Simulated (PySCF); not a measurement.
Order these species by their calculated properties.

Species are written as SMILES; each is one conformer at its optimised geometry, gas phase (atoms past krypton carry core potentials, spin–orbit coupling is left out); the electronic structure was computed with PySCF and density fitting.

The conformers computed, where there is a choice (atom-mapped SMILES and torsion angles):
- `[CH3:1][CH2:2][As:3]([SiH3:4])[SiH3:5]`: C1–C2–As3–Si4 75°
- `[CH2:1]=[C:2]([CH3:3])[n:4]1[cH:5][cH:6][cH:7][cH:8]1`: C1–C2–N4–C5 -178°
- `[BH2:1][NH:2][BH:3][NH:4][CH3:5]`: B1–N2–B3–N4 1°, N2–B3–N4–C5 180°
- `[OH:1][CH2:2][CH2:3][F:4]`: O1–C2–C3–F4 60°, H–O1–C2–C3 -53°
- `[CH3:1][NH:2][c:3]1[cH:4][cH:5][cH:6][cH:7][cH:8]1`: C1–N2–C3–C4 -9°

The conformers of `C=CP1(=S)CCSCC1` aren't listed.

(1) Rank by vertical ionisation energy, lowest first (ΔSCF CAM-B3LYP/def2-SVPD at PBE0-D3(BJ)/def2-SVP geometries).
A. `C(C)(Cl)(C)C`
B. `C=C(C)N1C=CC=C1`
C. `C=CP1(=S)CCSCC1`
D. `[SiH3]c1ccc([SiH3])cc1`
E. `CC[As]([SiH3])[SiH3]`

(2) Rank by HOMO–LUMO gap, lowest first (CAM-B3LYP/def2-SVPD at PBE0-D3(BJ)/def2-SVP geometries).
A. `BNBNC`
B. `C=C(C)n1cccc1`
C. `C=CP1(=S)CCSCC1`
D. `CC[As]([SiH3])[SiH3]`
E. `CC(C)(C)Cl`

(3) Give the two extremes of that set in kcal/mol.

(4) Rank by HOMO energy, highest first (CAM-B3LYP/def2-SVPD at PBE0-D3(BJ)/def2-SVP geometries).
A. `C=CP1(=S)CCSCC1`
B. `CC(C)(C)Cl`
C. `C=C(C)n1cccc1`
D. `[SiH3]c1ccc([SiH3])cc1`
E. `CC[As]([SiH3])[SiH3]`

(5) By how much do the two ends of that ranking differ?

(6) Rank by lowest triplet excitation (Tamm–Dancoff), lowest first (TDA PBE0/def2-SVPD at PBE0-D3(BJ)/def2-SVP geometries).
A. `OCCF` (2-fluoroethanol)
B. ZnMe(NH2) (`[CH3][Zn][NH2]`)
C. NbSeF3 (`[F][Nb]([F])([F])=[Se]`)
D. `CNC1=CC=CC=C1` (N-methylaniline)
E. RuCp(CO)2(NCO) (`O=C=[N][Ru+]1234(<-[C-]#[O+])(<-[C-]#[O+])<-[cH]5[cH]->1[cH]->2[cH-]->3[cH]->45`)

(7) By how much do the two ends of that ranking differ?

(8) Rank by smallest rotational constant, lowest first (PBE0-D3(BJ)/def2-SVP).
A. `CC[As]([SiH3])[SiH3]`
B. `[SiH3]C1=CC=C([SiH3])C=C1`
C. `C[S][W-](<-[C-]#[O+])(<-[C-]#[O+])(<-[C-]#[O+])(<-[C-]#[O+])<-[C-]#[O+]`
D. `BNBNC`

(9) Rank by electronic spatial extent ⟨r²⟩ about the centre of nuclear charge, highest first (CAM-B3LYP/def2-SVPD at PBE0-D3(BJ)/def2-SVP geometries).
A. `CC(C)(C)Cl`
B. `C=C(C)n1cccc1`
C. `c1(ccc([SiH3])cc1)[SiH3]`
D. `CC[As]([SiH3])[SiH3]`

(10) Give the two extremes of that set in Å².

## Answers

(1) B (8.18 eV), C (8.39 eV), E (8.79 eV), D (9.16 eV), A (10.75 eV).

(2) C (7.87 eV), B (8.05 eV), D (8.89 eV), A (9.18 eV), E (10.85 eV).

(3) `C=CP1(=S)CCSCC1`: 181 kcal/mol; `CC(C)(C)Cl`: 250 kcal/mol.

(4) C (-7.49 eV), A (-7.72 eV), E (-8.15 eV), D (-8.64 eV), B (-9.70 eV).

(5) By 2.21 eV, between `C=C(C)n1cccc1` and `CC(C)(C)Cl`.

(6) C (2.72 eV), E (2.85 eV), D (3.73 eV), B (4.76 eV), A (7.11 eV).

(7) By 4.39 eV, between `OCCF` (2-fluoroethanol) and `[F][Nb]([F])([F])=[Se]`.

(8) C (0.487 GHz), B (0.582 GHz), A (1.128 GHz), D (2.218 GHz).

(9) C (1930 bohr²), D (1211 bohr²), B (972 bohr²), A (570 bohr²).

(10) `CC(C)(C)Cl`: 160 Å²; `[SiH3]c1ccc([SiH3])cc1`: 541 Å².

Wall-clock times: PBE0-D3(BJ)/def2-SVP geometry optimisation (4 runs, 13 to 18 atoms), 42 s to 14 min each; TDDFT PBE0/def2-SVPD (5 runs, 5 to 18 atoms), 9.6 s to 8 min each; TDDFT CAM-B3LYP/def2-SVPD (6 runs, 13 to 20 atoms), 21 s to 9.7 min each. They ran on one thread of various AMD EPYC, Arm Neoverse and Intel Xeon processors (where recorded). Each time covers all that its run computed. Some hosts were shared with other jobs, which can slow a run.
